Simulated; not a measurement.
Reactions of C$_{2}$H$_{5}$BFI (`CB(F)CI`).

Computed with an electronic-structure code on PBE0-D4/def2-TZVP structures; ΔE is electronic, products minus reactants. CBS: MP2 limit from def2 TZ/QZ plus the TZ coupled-cluster correction, frozen cores. This one scheme is used for every species, atoms too. For atomizations the MP2-based limit and the directly extrapolated one differ by several kJ/mol either way, and by 10 to 25 for some Ge, Se and Sn compounds, so smaller differences from it don't rank the levels. Functionals use def2-TZVPP. Open shells (•) are unrestricted, without spin–orbit coupling. Spin–orbit coupling would lower the free atoms: a little for B, C, F; strongly for I. def2 core potentials past Kr. For I, Se outer-core shells are correlated without core-valence functions, so the limit isn't a true one: a few kJ/mol of doubt a bond, and 10 to 20 or more in all where bonds break to atoms. Scalar relativity is left out up to krypton. Each species was taken in one conformer, which may not be the lowest.

| reaction | ωB97X-V (eV) | HF/CBS(def2) (eV) | PBE0-D4 (eV) | CCSD(T)/def2-SVP (eV) |
| --- | --- | --- | --- | --- |
| `CB(F)CI` + `O[SiH3]` → `CB(F)O[SiH3]` + `CI` | -1.38 | -1.59 | -1.32 | -1.54 |
| `CB(F)CI` + H₂Se → `CB(F)[SeH]` + `CI` | -0.54 | -0.55 | -0.55 | -0.50 |
| `CB(F)CI` + `C=N` → `C=NB(C)F` + `CI` | -0.68 | -0.75 | -0.71 | -0.75 |
| `CB(F)CI` + H–F → `FCI` + `CBF` | 1.07 | 0.95 | 1.17 | 1.09 |
| `CB(F)CI` + H₂ → `CBF` + `CI` | -0.06 | -0.34 | -0.01 | -0.07 |
| `CB(F)CI` → B• + 2 C• + F• + 5 H• + I• | 39.72 | 30.18 | 40.04 | 37.98 |
| `CB(F)CI` + H–F → `CB(F)F` + `CI` | -1.54 | -1.80 | -1.45 | -1.69 |
| `CB(F)CI` → `CB(F)I` + `[CH2]` (triplet) | 4.04 | 2.40 | 3.90 | 3.65 |
| `CB(F)CI` + NH₃ → `CB(N)F` + `CI` | -1.16 | -1.30 | -1.13 | -1.27 |
| `CB(F)CI` + SiH₄ → `CB(F)C[SiH3]` + HI | -0.52 | -0.49 | -0.52 | -0.54 |

Task: Give the CCSD(T)/CBS values in the same order. (Estimate.)

Result: The calculation gave: -1.33, -0.54, -0.62, 1.28, 0.00, 39.77, -1.43, 3.98, -1.10, -0.44 eV.

Largest T1 diagnostic: 0.014, for B•.

Wall times of runs on species here (2 to 13 atoms): CCSD(T)/def2-SVP single point (20 runs), 0.1 to 7 s each on 2 to 4 threads; wB97X-V/def2-TZVPP single point (20 runs), 0.15 to 7.5 s each on 2 to 4 threads; CCSD(T)/def2-TZVPP single point (20 runs), 0.1 s to 2.6 min each on 2 to 4 threads, plus one NVIDIA H100 GPU for 2 of the runs; PBE0-D4/def2-TZVP vibrational analysis (20 runs), 0.15 s to 2.4 min each on 2 to 4 threads. They ran on various AMD EPYC, Arm Neoverse and Intel Xeon processors (where recorded). Some hosts and some GPUs were shared with other jobs. The program was a development build.
